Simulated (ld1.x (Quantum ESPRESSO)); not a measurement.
## astatine: TM pseudisation with LDA (PZ), scalar-relativistic reference atom.

astatine (At), norm-conserving Troullier–Martins (Kleinman–Bylander form), made with ld1.x (Quantum ESPRESSO) 7.5 (LDA (PZ), scalar-relativistic). Core [Xe] 4f14 5d10, reference 6s2 6p5. Waves: 6s (bound): rc 1.35 bohr; 6p (bound): rc 1.52 bohr. Local part: the p channel. Core correction: Bessel-smoothed model core inside 1.20 bohr.

Poles of the logarithmic derivatives, all-electron (AE) and pseudo (PS). s: poles at no energy (AE) and no energy (PS) Ry. p: poles at no energy (AE) and 0.6 (PS) Ry. Test radius 1.65 bohr.

- Cutoffs needed: 140 Ry and 230 Ry (the cutoffs (Ry, on a coarse ladder) from which the occupation-weighted sum of valence levels, in a spherical-Bessel basis at the reference potential, stays within 10 and 1 mRy of its value at 400 Ry)
- Ghost test: ghost state, extra bound levels that the all-electron valence spectrum of the same l lacks: s at -1311.5 eV; a true bound ghost makes a file unfit for plane-wave use (spherical-Bessel basis up to 400 Ry, 20 bohr box)
- Largest excitation error: +63 meV (all-electron minus pseudo) for 6s2 6p2, out of 7 test configurations

Cost: the run behind this took 2.1 s of wall time on one thread (processor not recorded).
